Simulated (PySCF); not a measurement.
C₄F₅, charge +1, singlet, at a GFN2-xTB geometry of the parent state (a state made from the parent by changing its charge); DF-R2SCAN/def2-SV(P) (PySCF).

The PySCF input:
```python
from pyscf import gto, scf, dft

mol = gto.Mole()
mol.atom = '''
    F     2.529282   -0.243934   -0.307296
    C     1.239407   -0.405074   -0.224078
    C     0.362090   -1.382000   -0.390721
    C    -0.871561   -0.579725   -0.064962
    F    -1.556118   -0.926496    1.027296
    F    -1.756604   -0.392689   -1.046600
    C     0.155569    0.607324    0.141282
    F    -0.004415    1.636879   -0.701629
    F     0.197517    1.099225    1.387215
'''
mol.basis = 'def2-sv(p)'
mol.charge = 1
mol.spin = 0
mol.verbose = 4
mol.build()

mf = dft.RKS(mol)
mf.xc = 'r2scan'
mf = mf.density_fit(auxbasis='def2-universal-jkfit')
mf.kernel()
```

It wrote (shortened):

```
PySCF version 2.14.0

[INPUT] verbose = 4
[INPUT] num. atoms = 9
[INPUT] num. electrons = 68
[INPUT] charge = 1
[INPUT] spin (= nelec alpha-beta = 2S) = 0
[INPUT] symmetry False subgroup None
[INPUT] Mole.unit = angstrom
[INPUT] Symbol           X                Y                Z      unit          X                Y                Z       unit  Magmom
[...]
nuclear repulsion = 481.595825352414
number of shells = 54
number of NR pGTOs = 216
number of NR cGTOs = 126
basis = def2-sv(p)
ecp = {}

******** <class 'pyscf.df.df_jk.DFRKS'> ********
method = DFRKS
initial guess = minao
damping factor = 0
level_shift factor = 0
DIIS = <class 'pyscf.scf.diis.CDIIS'>
diis_start_cycle = 1
diis_space = 8
diis_damp = 0
SCF conv_tol = 1e-09
SCF conv_tol_grad = None
SCF max_cycles = 50
direct_scf = False
XC library pyscf.dft.libxc version 7.1.2
    S. Lehtola, C. Steigemann, M. J. T. Oliveira, and M. A. L. Marques,  SoftwareX 7, 1–5 (2018)
XC functionals = r2scan
    J. W. Furness, A. D. Kaplan, J. Ning, J. P. Perdew, and J. Sun,  J. Phys. Chem. Lett. 11, 8208–8215 (2020)
    J. W. Furness, A. D. Kaplan, J. Ning, J. P. Perdew, and J. Sun,  J. Phys. Chem. Lett. 11, 9248–9248 (2020)
    J. W. Furness, A. D. Kaplan, J. Ning, J. P. Perdew, and J. Sun,  J. Phys. Chem. Lett. 11, 8208–8215 (2020)
    J. W. Furness, A. D. Kaplan, J. Ning, J. P. Perdew, and J. Sun,  J. Phys. Chem. Lett. 11, 9248–9248 (2020)
radial grids:
    Treutler-Ahlrichs [JCP 102, 346 (1995); DOI:10.1063/1.469408] (M4) radial grids

becke partition: Becke, JCP 88, 2547 (1988); DOI:10.1063/1.454033
pruning grids: <function nwchem_prune>
grids dens level: 3
symmetrized grids: False
atomic radii adjust function: <function treutler_atomic_radii_adjust>
small_rho_cutoff = 0
Set gradient conv threshold to 3.16228e-05
Initial guess from minao.
tot grids = 127784
init E= -652.113542402477
[...]
cycle= 1 E= -649.993743548796  delta_E= 2.12  |g|=  1.2  |ddm|= 3.75
[...]
cycle= 2 E= -646.668347010062  delta_E= 3.33  |g|= 4.11  |ddm|= 4.05
[...]
cycle= 3 E= -650.152960144381  delta_E= -3.48  |g|= 0.627  |ddm|= 3.43
[...]
cycle= 4 E= -650.171161234941  delta_E= -0.0182  |g|= 0.59  |ddm|= 1.52
[...]
cycle= 5 E= -650.272969009624  delta_E= -0.102  |g|= 0.138  |ddm|= 1.09
[...]
cycle= 6 E= -650.27639974466  delta_E= -0.00343  |g|= 0.107  |ddm|= 0.41
[...]
cycle= 7 E= -650.279249809991  delta_E= -0.00285  |g|= 0.021  |ddm|= 0.136
[...]
cycle= 8 E= -650.279349394175  delta_E= -9.96e-05  |g|= 0.00921  |ddm|= 0.0232
[...]
cycle= 9 E= -650.279376128355  delta_E= -2.67e-05  |g|= 0.00176  |ddm|= 0.0162
[...]
cycle= 10 E= -650.279376622718  delta_E= -4.94e-07  |g|= 0.000783  |ddm|= 0.0021
[...]
cycle= 11 E= -650.27937675701  delta_E= -1.34e-07  |g|= 0.000147  |ddm|= 0.000925
[...]
cycle= 12 E= -650.279376759507  delta_E= -2.5e-09  |g|= 8.93e-05  |ddm|= 0.000179
[...]
cycle= 13 E= -650.279376761212  delta_E= -1.71e-09  |g|= 1.31e-05  |ddm|= 9.37e-05
[...]
cycle= 14 E= -650.27937676125  delta_E= -3.77e-11  |g|= 4.69e-06  |ddm|= 1.98e-05
[...]
Extra cycle  E= -650.279376761241  delta_E= 8.41e-12  |g|= 8.85e-06  |ddm|= 1.12e-05
converged SCF energy = -650.279376761241
```
